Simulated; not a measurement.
Final energies of W(O)2(OH)2 in kcal/mol relative to the state "singlet", each level at its own relaxed geometry (unnamed code in def2-TZVP with def2 ECPs; open shells unrestricted; singlets unrestricted at PBE, unrestricted at r2SCAN, unrestricted at B3LYP (VWN5), unrestricted at PBE0). Saddle points were followed down their imaginary modes. A star marks a level that ends at another structure (bonds, symmetry or shape) than PBE0. Multiplicity 5 is not shown (unconverged, doubtful, dissociated or too high). An optimiser finds the nearest stationary point, so a lower structure may exist.

The multiplicity alone is fixed; the levels may sit in different spatial states of the open shells.

The structure taken as zero, at PBE0/def2-TZVP with def2 ECPs:

```xyz
7

W      0.3488    -0.0070     0.0532
O      1.5306     0.5450    -1.0441
O      1.1270    -0.5985     1.4495
O     -0.6426    -1.4054    -0.7229
H     -0.5969    -1.6657    -1.6456
O     -0.7729     1.4341     0.5069
H     -0.9940     1.6976     1.4030
```
Charge 0, spin multiplicity 1.

| state | ends at PBE0 as | PBE | r2SCAN | B3LYP (VWN5) | PBE0 |
|---|---|---|---|---|---|
| triplet | bonds of the start, four-coordinate with largest angles of 118° and 117° (C1) | 94.0* | 83.8 | 83.2 | 83.3 |
| singlet | bonds of the start, tetrahedral (C2) | 0.0 | 0.0 | 0.0 | 0.0 |

* triplet, PBE: same bonds, four-coordinate with largest angles of 120° and 119° (C2v); against PBE0: O–W 1.81/1.91 against 1.69/1.88/1.91/1.92 Å; sorted bond angles differing by up to 31°; H–O–W–O torsions 63/180° against 0/19/87/131/134/141°, perhaps another electronic state.

Spin–orbit coupling is left out, which matters for heavy atoms.
